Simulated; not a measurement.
Relaxed structures of C2H5NSi, singlet (PBE0-D4/def2-TZVP; forces vanish, vibrations not checked; lower isomers may exist, and structures with a doubtful reference or unclear bonds are left out; Å). Basis: def2-TZVPP; cores frozen in the correlated methods.

(1) Rank them by CCSD(T) energy, lowest first, and give each one's height above the lowest. Links in brackets join atoms within 1.22 times the sum of their covalent radii (1.1 for two metals). (Judge from chemistry; the value comes from the calculation.)
A.
C₂H₅NSi (C=CN=[SiH2])
```
9
angstrom
C -0.9424 1.3579 -0.9968
C 0.0311 0.6282 -0.4415
N -0.2215 -0.4758 0.3240
Si 0.6566 -1.5428 1.1147
H -0.7080 2.2273 -1.5980
H -1.9825 1.0898 -0.8534
H 1.0686 0.9316 -0.6097
H 2.1412 -1.5980 1.2213
H -0.0432 -2.6181 1.8393
```
B.
C₂H₅NSi (C=C=N[SiH3])
```
9
angstrom
C -0.1843 1.4443 -1.1510
C -0.1712 0.6028 -0.1482
N -0.2069 -0.1497 0.7951
Si 0.8243 -1.4377 1.3441
H -0.6863 1.1827 -2.0718
H 1.2863 -1.0780 2.7047
H 0.3052 2.4038 -1.0598
H 1.9917 -1.6441 0.4462
H -0.0011 -2.6665 1.3964
```
C.
C₂H₅NSi ([CH3][CH][N][SiH])
```
9
angstrom
C -0.8955 1.3872 -0.6342
C 0.3572 0.5762 -0.6457
N 0.5226 -0.4841 -0.0037
Si 0.6228 -2.0111 0.6529
H -1.2805 1.4974 -1.6529
H -1.6540 0.9221 -0.0060
H 1.1789 0.9651 -1.2611
H 1.1695 -1.5027 1.9873
H -0.6864 2.3961 -0.2648
```

The T1 diagnostic stays at or below 0.019. The restricted Hartree–Fock reference is unstable towards an unrestricted one at one or more of these structures.

Answers

(1) By the calculation: B (0.000 eV), C (0.214 eV), A (0.856 eV). Heights count from the lowest.

For scale, one of the runs: CCSD(T)/def2-TZVPP, 205 basis functions, launched by `dft run in.yaml --threads 2 --pin off --events-out ev --progress --plain --max-ram 4352MiB`. Time: 87 s of wall clock on 2 CPU threads of an Arm Neoverse V1; the host was shared. Peak host memory: 2.6 GiB.
